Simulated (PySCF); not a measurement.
PySCF input file for Ga(H)(OH)2(PH3) (GaH6O2P), SMILES P.[OH][GaH][OH] (of its parts, which are bonded in the computed structure), neutral, multiplicity 1, PBE/def2-TZVP. Coordinates come from a PBE-D3(BJ)/def2-SVP optimisation. The structure was generated by enumeration; whether it is a known compound was not checked. One conformer was computed; it need not be the lowest.

```python
import numpy as np
from pyscf import gto, scf, dft, lo
from pyscf.data import radii
from pyscf.prop.polarizability import rks as pol

mol = gto.M(
    atom='''
    Ga    0.42603684    0.60010592    0.20923869
    H     1.97504694    0.71989841   -0.00836504
    O    -0.42174875    0.64358642    1.82003255
    H     0.20981470    0.64145038    2.56135008
    O    -0.72457498    1.04759757   -1.14114870
    H    -1.60292310    1.23974213   -0.76231552
    P    -0.20007732   -1.84417093   -0.69893393
    H    -0.08354747   -1.88041149   -2.12304270
    H    -1.62369225   -1.95596385   -0.63695089
    H     0.08990866   -3.23490696   -0.46413685
    ''',
    basis='def2-TZVP',
    charge=0,
    spin=0,
    max_memory=1600,
    verbose=4,
)
mf = dft.RKS(mol, xc='pbe').density_fit(auxbasis='def2-universal-jkfit')
mf.grids.level = 3
mf.conv_tol = 1e-10
mf.max_cycle = 100
mf.kernel()
mf.analyze()

dm = mf.make_rdm1()
dma, dmb = (dm[0], dm[1]) if dm.ndim == 3 else (dm / 2, dm / 2)
S, Zs, sl = mol.intor('int1e_ovlp'), mol.atom_charges(), mol.aoslice_by_atom()[:, 2:]
def atom_sum(d, blocks=sl):
    return np.array([d[p0:p1].sum() for p0, p1 in blocks])
pop = {'Mulliken': (atom_sum(np.diag(dma @ S)), atom_sum(np.diag(dmb @ S)))}
for name, c in (('lowdin', lo.orth_ao(mol, 'lowdin', pre_orth_ao=None)), ('meta_lowdin', lo.orth_ao(mol, 'meta_lowdin'))):
    c = S @ c
    pop[name] = (atom_sum(np.diag(c.T @ dma @ c)), atom_sum(np.diag(c.T @ dmb @ c)))
orbo = mf.mo_coeff[:, mf.mo_occ > 0]
c = S @ lo.vec_lowdin(lo.iao.iao(mol, orbo), S)
ref = lo.iao.reference_mol(mol).aoslice_by_atom()[:, 2:]
pop['IAO'] = (atom_sum(np.diag(c.T @ dma @ c), ref), atom_sum(np.diag(c.T @ dmb @ c), ref))
for name, (a, b) in pop.items():
    print(name, 'charges', (Zs - a - b).round(4), 'spin', (a - b).round(4))
PS, RS = (dma + dmb) @ S, (dma - dmb) @ S
mayer = np.array([[(PS[a:b, c:d] * PS[c:d, a:b].T + RS[a:b, c:d] * RS[c:d, a:b].T).sum() for c, d in sl] for a, b in sl])
c = S @ lo.orth_ao(mol, 'lowdin', pre_orth_ao=None)
wa, wb = c.T @ dma @ c, c.T @ dmb @ c
wiberg = np.array([[2 * (wa[a:b, e:f]**2 + wb[a:b, e:f]**2).sum() for e, f in sl] for a, b in sl])
for i in range(mol.natm):
    for j in range(i):
        if max(mayer[i, j], wiberg[i, j]) > 0.1:
            print(f'bond order {mol.atom_symbol(j)}{j + 1}-{mol.atom_symbol(i)}{i + 1}: Mayer {mayer[i, j]:.3f}, Wiberg (Lowdin) {wiberg[i, j]:.3f}')
# multipoles about the centre of nuclear charge
Zn = np.array([gto.charge(mol.atom_pure_symbol(i)) for i in range(mol.natm)])
O = Zn @ mol.atom_coords() / Zn.sum()
R = mol.atom_coords() - O
with mol.with_common_orig(O):
    r, rr = mol.intor('int1e_r'), mol.intor('int1e_rr').reshape(3, 3, mol.nao, mol.nao)
dip = (Zs @ R - np.einsum('xij,ij->x', r, dma + dmb)) * 2.541746473
q2 = np.einsum('a,ax,ay->xy', Zs, R, R) - np.einsum('xyij,ij->xy', rr, dma + dmb)
quad = (1.5 * q2 - 0.5 * np.trace(q2) * np.eye(3)) * 1.3450342
print('dipole / D', dip.round(4), 'traceless quadrupole (Buckingham) / D A', quad.round(4))
# charges fitted to the electrostatic potential on shells of 1.4 to 2.0 van der Waals radii
rv = radii.VDW[Zn]
leb = dft.LebedevGrid.MakeAngularGrid(50)[:, :3]
pts = np.vstack([p for s in (1.4, 1.6, 1.8, 2.0) for i in range(mol.natm) for p in [mol.atom_coord(i) + s * rv[i] * leb]
                 for p in [p[(np.linalg.norm(p[:, None] - mol.atom_coords(), axis=2) >= s * rv - 1e-6).all(1)]]])
A = 1 / np.linalg.norm(pts[:, None] - mol.atom_coords(), axis=2)
V = A @ Zs - np.hstack([np.einsum('gij,ij->g', mol.intor('int1e_grids', grids=p), dma + dmb) for p in np.array_split(pts, 40)])
n = mol.natm
esp = np.linalg.solve(np.block([[A.T @ A, np.ones((n, 1))], [np.ones((1, n)), np.zeros((1, 1))]]), np.r_[A.T @ V, mol.charge])[:n]
print('ESP charges', esp.round(4))
p = pol.Polarizability(mf)
p.max_cycle_cphf = 60
try:
    alpha = p.polarizability()
except RuntimeError as err:
    print('polarisability failed:', err)
```

It prints:

```
PySCF version 2.14.0

[INPUT] verbose = 4
[INPUT] num. atoms = 10
[INPUT] num. electrons = 68
[INPUT] charge = 0
[INPUT] spin (= nelec alpha-beta = 2S) = 0
[INPUT] symmetry False subgroup None
[INPUT] Mole.unit = angstrom
[INPUT] Symbol           X                Y                Z      unit          X                Y                Z       unit  Magmom
[INPUT]  1 Ga     0.426036840000   0.600105920000   0.209238690000 AA    0.805092946575   1.134035834530   0.395403818763 Bohr   0.0
[INPUT]  2 H      1.975046940000   0.719898410000  -0.008365040000 AA    3.732297799760   1.360410832410  -0.015807634621 Bohr   0.0
[INPUT]  3 O     -0.421748750000   0.643586420000   1.820032550000 AA   -0.796989630878   1.216202071289   3.439363057294 Bohr   0.0
[INPUT]  4 H      0.209814700000   0.641450380000   2.561350080000 AA    0.396492319908   1.212165540698   4.840250160333 Bohr   0.0
[INPUT]  5 O     -0.724574980000   1.047597570000  -1.141148700000 AA   -1.369248268912   1.979672496060  -2.156458510403 Bohr   0.0
[INPUT]  6 H     -1.602923100000   1.239742130000  -0.762315520000 AA   -3.029085657739   2.342773090785  -1.440567553305 Bohr   0.0
[INPUT]  7 P     -0.200077320000  -1.844170930000  -0.698933930000 AA   -0.378091338537  -3.484977984584  -1.320793706866 Bohr   0.0
[INPUT]  8 H     -0.083547470000  -1.880411490000  -2.123042700000 AA   -0.157881836700  -3.553462717585  -4.011969253757 Bohr   0.0
[INPUT]  9 H     -1.623692250000  -1.955963850000  -0.636950890000 AA   -3.068333663079  -3.696235986050  -1.203662736898 Bohr   0.0
[INPUT] 10 H      0.089908660000  -3.234906960000  -0.464136850000 AA    0.169902743627  -6.113088192849  -0.877091530818 Bohr   0.0

nuclear repulsion = 370.51648070874
number of shells = 75
number of NR pGTOs = 303
number of NR cGTOs = 183
basis = def2-TZVP
ecp = {}


[settings echo left out]
init E= -2419.20308305144
  HOMO = -0.294975156693503  LUMO = -0.074695128132177  gap/eV = 5.99412
[...]
MO #118 energy= 1.93104233301289   occ= 0
MO #119 energy= 2.0259499032635    occ= 0
MO #120 energy= 2.03276653117076   occ= 0
MO #121 energy= 2.07247529096146   occ= 0
MO #122 energy= 2.09860327717439   occ= 0
MO #123 energy= 2.12616102929149   occ= 0
MO #124 energy= 2.18376975624228   occ= 0
MO #125 energy= 2.23157178052837   occ= 0
MO #126 energy= 2.25936927800593   occ= 0
MO #127 energy= 2.27517946329126   occ= 0
MO #128 energy= 2.28929486708086   occ= 0
MO #129 energy= 2.29896912023706   occ= 0
MO #130 energy= 2.33855160859032   occ= 0
MO #131 energy= 2.36885415784106   occ= 0
MO #132 energy= 2.40580794275833   occ= 0
MO #133 energy= 2.4281477109971    occ= 0
MO #134 energy= 2.4746539752141    occ= 0
MO #135 energy= 2.49328130672787   occ= 0
MO #136 energy= 2.59776839820551   occ= 0
MO #137 energy= 2.61664266826806   occ= 0
MO #138 energy= 2.63814556665894   occ= 0
MO #139 energy= 2.65967468770302   occ= 0
MO #140 energy= 2.69825893424762   occ= 0
MO #141 energy= 2.70609498748528   occ= 0
MO #142 energy= 2.72069181552338   occ= 0
MO #143 energy= 2.75972628268642   occ= 0
MO #144 energy= 2.81693280744976   occ= 0
MO #145 energy= 2.85682567680523   occ= 0
MO #146 energy= 3.1637400772634    occ= 0
MO #147 energy= 3.20979639551562   occ= 0
MO #148 energy= 3.55684316509849   occ= 0
MO #149 energy= 3.5970411236685    occ= 0
MO #150 energy= 3.68166094251018   occ= 0
MO #151 energy= 3.75316773412071   occ= 0
MO #152 energy= 4.11989412404952   occ= 0
MO #153 energy= 4.9962591880053    occ= 0
MO #154 energy= 5.02676420496329   occ= 0
MO #155 energy= 5.05613500771382   occ= 0
MO #156 energy= 5.06844296367456   occ= 0
MO #157 energy= 5.08389552429911   occ= 0
MO #158 energy= 5.10781226636168   occ= 0
MO #159 energy= 5.12734577396775   occ= 0
MO #160 energy= 5.18130286250998   occ= 0
MO #161 energy= 5.28558435053618   occ= 0
MO #162 energy= 5.29521659465708   occ= 0
MO #163 energy= 5.31452186928843   occ= 0
MO #164 energy= 5.3608162199216    occ= 0
MO #165 energy= 5.40716494638991   occ= 0
MO #166 energy= 6.02896861169923   occ= 0
MO #167 energy= 6.06894263367693   occ= 0
MO #168 energy= 6.22953331194525   occ= 0
MO #169 energy= 6.2773684317019    occ= 0
MO #170 energy= 6.37233014526088   occ= 0
MO #171 energy= 6.41711566481729   occ= 0
MO #172 energy= 6.44399679931623   occ= 0
MO #173 energy= 6.46361434593407   occ= 0
MO #174 energy= 6.6763293246396    occ= 0
MO #175 energy= 6.70743746691217   occ= 0
MO #176 energy= 6.87923032297776   occ= 0
MO #177 energy= 6.90934282939525   occ= 0
MO #178 energy= 7.14643353118229   occ= 0
MO #179 energy= 7.15119648918258   occ= 0
MO #180 energy= 7.2723252760314    occ= 0
MO #181 energy= 13.9645293483011   occ= 0
MO #182 energy= 43.086221875979    occ= 0
MO #183 energy= 43.1102508892511   occ= 0
 ** Mulliken pop on meta-lowdin orthogonal AOs  **
 ** Mulliken pop  **
pop of  0 Ga 1s           1.99997
pop of  0 Ga 2s           1.99960
pop of  0 Ga 3s           1.99691
pop of  0 Ga 4s           0.94408
pop of  0 Ga 5s           0.00616
pop of  0 Ga 6s           0.00082
pop of  0 Ga 2px          1.99995
pop of  0 Ga 2py          1.99995
pop of  0 Ga 2pz          1.99995
pop of  0 Ga 3px          1.99986
pop of  0 Ga 3py          1.99983
pop of  0 Ga 3pz          1.99982
pop of  0 Ga 4px          0.62314
pop of  0 Ga 4py          0.39501
pop of  0 Ga 4pz          0.36462
pop of  0 Ga 5px          0.01056
pop of  0 Ga 5py          0.00445
pop of  0 Ga 5pz          0.01060
pop of  0 Ga 6px          0.00017
pop of  0 Ga 6py          0.00018
pop of  0 Ga 6pz          0.00017
pop of  0 Ga 3dxy         1.99809
pop of  0 Ga 3dyz         1.99863
pop of  0 Ga 3dz^2        1.99744
pop of  0 Ga 3dxz         1.99682
pop of  0 Ga 3dx2-y2      1.99661
pop of  0 Ga 4dxy         0.00223
pop of  0 Ga 4dyz         0.00492
pop of  0 Ga 4dz^2        0.00333
pop of  0 Ga 4dxz         0.00345
pop of  0 Ga 4dx2-y2      0.00286
pop of  0 Ga 5dxy         0.00226
pop of  0 Ga 5dyz         0.00401
pop of  0 Ga 5dz^2        0.00177
pop of  0 Ga 5dxz         0.00217
pop of  0 Ga 5dx2-y2      0.00146
pop of  0 Ga 6dxy         0.00053
pop of  0 Ga 6dyz         0.00055
pop of  0 Ga 6dz^2        0.00069
pop of  0 Ga 6dxz         0.00055
pop of  0 Ga 6dx2-y2      0.00062
pop of  0 Ga 4f-3         0.00042
pop of  0 Ga 4f-2         0.00049
pop of  0 Ga 4f-1         0.00067
pop of  0 Ga 4f+0         0.00095
pop of  0 Ga 4f+1         0.00077
pop of  0 Ga 4f+2         0.00024
pop of  0 Ga 4f+3         0.00061
pop of  1 H 1s            1.06977
pop of  1 H 2s            0.00249
pop of  1 H 3s            0.00081
pop of  1 H 2px           0.00188
pop of  1 H 2py           0.00012
pop of  1 H 2pz           0.00016
pop of  2 O 1s            1.99993
pop of  2 O 2s            1.68039
pop of  2 O 3s            0.00355
pop of  2 O 4s            0.00069
pop of  2 O 5s            0.00006
pop of  2 O 2px           1.68100
pop of  2 O 2py           1.86219
pop of  2 O 2pz           1.45729
pop of  2 O 3px           0.00442
pop of  2 O 3py           0.00587
pop of  2 O 3pz           0.00412
pop of  2 O 4px           0.00028
pop of  2 O 4py           0.00007
pop of  2 O 4pz           0.00018
pop of  2 O 3dxy          0.00167
pop of  2 O 3dyz          0.00009
pop of  2 O 3dz^2         0.00079
pop of  2 O 3dxz          0.00343
pop of  2 O 3dx2-y2       0.00261
pop of  2 O 4dxy          0.00013
pop of  2 O 4dyz          0.00002
pop of  2 O 4dz^2         0.00012
pop of  2 O 4dxz          0.00017
pop of  2 O 4dx2-y2       0.00027
pop of  2 O 4f-3          0.00003
pop of  2 O 4f-2          0.00001
pop of  2 O 4f-1          0.00007
pop of  2 O 4f+0          0.00010
pop of  2 O 4f+1          0.00031
pop of  2 O 4f+2          0.00013
pop of  2 O 4f+3          0.00006
pop of  3 H 1s            0.65499
pop of  3 H 2s            0.00614
pop of  3 H 3s            0.00526
pop of  3 H 2px           0.00146
pop of  3 H 2py           0.00201
pop of  3 H 2pz           0.00078
pop of  4 O 1s            1.99993
pop of  4 O 2s            1.68524
pop of  4 O 3s            0.00325
pop of  4 O 4s            0.00064
pop of  4 O 5s            0.00006
pop of  4 O 2px           1.44108
pop of  4 O 2py           1.82959
pop of  4 O 2pz           1.73078
pop of  4 O 3px           0.00335
pop of  4 O 3py           0.00718
pop of  4 O 3pz           0.00444
pop of  4 O 4px           0.00012
pop of  4 O 4py           0.00010
pop of  4 O 4pz           0.00038
pop of  4 O 3dxy          0.00054
pop of  4 O 3dyz          0.00162
pop of  4 O 3dz^2         0.00194
pop of  4 O 3dxz          0.00291
pop of  4 O 3dx2-y2       0.00148
pop of  4 O 4dxy          0.00006
pop of  4 O 4dyz          0.00015
pop of  4 O 4dz^2         0.00018
pop of  4 O 4dxz          0.00019
pop of  4 O 4dx2-y2       0.00012
pop of  4 O 4f-3          0.00014
pop of  4 O 4f-2          0.00006
pop of  4 O 4f-1          0.00001
pop of  4 O 4f+0          0.00005
pop of  4 O 4f+1          0.00003
pop of  4 O 4f+2          0.00021
pop of  4 O 4f+3          0.00018
pop of  5 H 1s            0.65758
pop of  5 H 2s            0.00651
pop of  5 H 3s            0.00525
pop of  5 H 2px           0.00069
pop of  5 H 2py           0.00192
pop of  5 H 2pz           0.00161
pop of  6 P 1s            1.99996
pop of  6 P 2s            1.99756
pop of  6 P 3s            1.50587
pop of  6 P 4s            0.00376
pop of  6 P 5s            0.00024
pop of  6 P 2px           1.99977
pop of  6 P 2py           1.99978
pop of  6 P 2pz           1.99977
pop of  6 P 3px           1.07862
pop of  6 P 3py           1.15698
pop of  6 P 3pz           1.09504
pop of  6 P 4px           0.00844
pop of  6 P 4py           0.00555
pop of  6 P 4pz           0.00810
pop of  6 P 5px           0.00061
pop of  6 P 5py           0.00054
pop of  6 P 5pz           0.00061
pop of  6 P 6px           0.00014
pop of  6 P 6py           0.00017
pop of  6 P 6pz           0.00013
pop of  6 P 3dxy          0.00178
pop of  6 P 3dyz          0.00177
pop of  6 P 3dz^2         0.01066
pop of  6 P 3dxz          0.00022
pop of  6 P 3dx2-y2       0.01010
pop of  6 P 4dxy          0.00025
pop of  6 P 4dyz          0.00018
pop of  6 P 4dz^2         0.00196
pop of  6 P 4dxz          0.00005
pop of  6 P 4dx2-y2       0.00219
pop of  6 P 4f-3          0.00021
pop of  6 P 4f-2          0.00002
pop of  6 P 4f-1          0.00022
pop of  6 P 4f+0          0.00070
pop of  6 P 4f+1          0.00022
pop of  6 P 4f+2          0.00012
pop of  6 P 4f+3          0.00066
pop of  7 H 1s            0.94049
pop of  7 H 2s            0.00630
pop of  7 H 3s            0.00106
pop of  7 H 2px           0.00011
pop of  7 H 2py           0.00013
pop of  7 H 2pz           0.00382
pop of  8 H 1s            0.94343
pop of  8 H 2s            0.00624
pop of  8 H 3s            0.00105
pop of  8 H 2px           0.00376
pop of  8 H 2py           0.00013
pop of  8 H 2pz           0.00011
pop of  9 H 1s            0.96465
pop of  9 H 2s            0.00604
pop of  9 H 3s            0.00127
pop of  9 H 2px           0.00021
pop of  9 H 2py           0.00358
pop of  9 H 2pz           0.00019
 [note: PySCF takes these on meta-Lowdin orbitals]
 ** Mulliken atomic charges  **
charge of    0Ga =      0.62103
charge of    1H =     -0.07522
charge of    2O =     -0.71007
charge of    3H =      0.32936
charge of    4O =     -0.71602
charge of    5H =      0.32644
charge of    6P =      0.10705
charge of    7H =      0.04810
charge of    8H =      0.04528
charge of    9H =      0.02406
Dipole moment(X, Y, Z, Debye):  0.32883, -2.67884,  0.26468
Mulliken charges [ 0.4327 -0.0783 -0.5338  0.2951 -0.548   0.3022 -0.177   0.1143  0.1075
  0.0854] spin [0. 0. 0. 0. 0. 0. 0. 0. 0. 0.]
lowdin charges [-0.1706 -0.0869 -0.2297  0.1643 -0.2265  0.1682  0.3046  0.0329  0.0326
  0.0113] spin [0. 0. 0. 0. 0. 0. 0. 0. 0. 0.]
meta_lowdin charges [ 0.621  -0.0752 -0.7101  0.3294 -0.716   0.3264  0.107   0.0481  0.0453
  0.0241] spin [0. 0. 0. 0. 0. 0. 0. 0. 0. 0.]
IAO charges [ 7.368e-01 -1.417e-01 -7.547e-01  3.463e-01 -7.668e-01  3.427e-01
  1.893e-01  2.560e-02  2.300e-02 -6.000e-04] spin [0. 0. 0. 0. 0. 0. 0. 0. 0. 0.]
bond order Ga1-H2: Mayer 0.904, Wiberg (Lowdin) 0.925
bond order Ga1-O3: Mayer 1.083, Wiberg (Lowdin) 1.514
bond order O3-H4: Mayer 0.900, Wiberg (Lowdin) 1.045
bond order Ga1-O5: Mayer 1.024, Wiberg (Lowdin) 1.426
bond order O5-H6: Mayer 0.894, Wiberg (Lowdin) 1.040
bond order Ga1-P7: Mayer 0.311, Wiberg (Lowdin) 0.733
bond order O5-P7: Mayer 0.067, Wiberg (Lowdin) 0.130
bond order P7-H8: Mayer 0.955, Wiberg (Lowdin) 0.998
bond order P7-H9: Mayer 0.956, Wiberg (Lowdin) 0.995
bond order P7-H10: Mayer 0.926, Wiberg (Lowdin) 0.996
dipole / D [ 0.3288 -2.6788  0.2647] traceless quadrupole (Buckingham) / D A [[-0.3481  0.6814  4.4994]
 [ 0.6814  3.6017  4.8432]
 [ 4.4994  4.8432 -3.2536]]
ESP charges [ 0.6739 -0.1772 -0.7015  0.3478 -0.7048  0.3968 -0.0287  0.0799  0.0737
  0.0401]
Isotropic polarizability 68.00523782
Polarizability anisotropy 13.986260688
```

The calculation finished and met its thresholds.
